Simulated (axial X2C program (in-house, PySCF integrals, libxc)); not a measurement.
# Curves of LrSH⁺ from open-shell CI on d0 s1 p(π)0

Calculated with an in-house all-electron X2C program for linear molecules (integrals from PySCF): two-component X2C with atomic mean-field Coulomb and Gaunt terms, basis Lr dyall-v3z, S dyall-v3z, H dyall-v3z (cores contracted in-house). Orbitals come from Hartree–Fock averaged over the configuration Lr d0 s1 p(π)0; CI then distributes these electrons over the d, s, p(π) shells of Lr.

Scan along the Lr–S bond with SH moving as one mass, its bond held at 1.340 Å; masses Lr 262.110 u, S 31.972 u, H 1.008 u. Energies in cm⁻¹ from the lowest point; levels are followed by energy order within each Ω. Lowest level at 2.391 Å: 100% s1.

```
R (Å)  (1)Ω=1/2  (1)Ω=3/2  (2)Ω=1/2  (1)Ω=5/2
2.224      2203     21476     21545     23994
2.307       484     19950     20123     22530
2.391         0     19613     19870     22258
2.487       579     20307     20645     23028
2.582      1991     21791     22194     24586
2.690      4268     24111     24576     26986
2.821      7603     27459     27984     30426
```

Problem. Fit the curves (1)Ω=1/2, (1)Ω=3/2, (2)Ω=1/2, (1)Ω=5/2 near their minima.

Solution. From the open-shell CI curves, Te from the lowest:

```tsv
level	Te (cm⁻¹)	Re (Å)	ωe (cm⁻¹)
(1)Ω=1/2	0	2.388	391.9
(1)Ω=3/2	19600	2.377	391.2
(2)Ω=1/2	19840	2.369	393.2
(1)Ω=5/2	22232	2.371	395.6
```

Without dynamic correlation distances can be off by several hundredths of an Å (long for ionic bonds, short for multiple bonds) and the wavenumbers are rough.

There is no dynamic correlation: spin–orbit spacings and, for f shells, spacings inside one term are the most reliable numbers, splittings between terms come out too wide, and energies between configurations are not reliable, so the lowest level need not be the ground state of the molecule. For d shells the ligand-field splittings (σ, π, δ) and their order can be off by a thousand cm⁻¹ or more. At most 6 roots were kept for each Ω > 0 (twice that for Ω = 0) within 3.2 eV of the lowest, so higher up levels can be missing between those listed; levels with Ω > 0 are doubly degenerate and listed once, Ω = 0 levels singly. Some active spinors are only partly of the character that their shell is named for, so the shell names and counts are nominal. States that fill the shells left empty in the average are placed too high. The molecule was held linear; bending was not examined. Hydrosulfides and their kin are strongly bent in nature, so this linear model does not describe the real molecule.

Cost: 9 timed runs behind this (inputs of 3 atoms) took 3.5 to 69 s of wall time each (median 4.6 s), on one thread of Arm Neoverse N1. The hosts were shared with other jobs, which can slow a run.
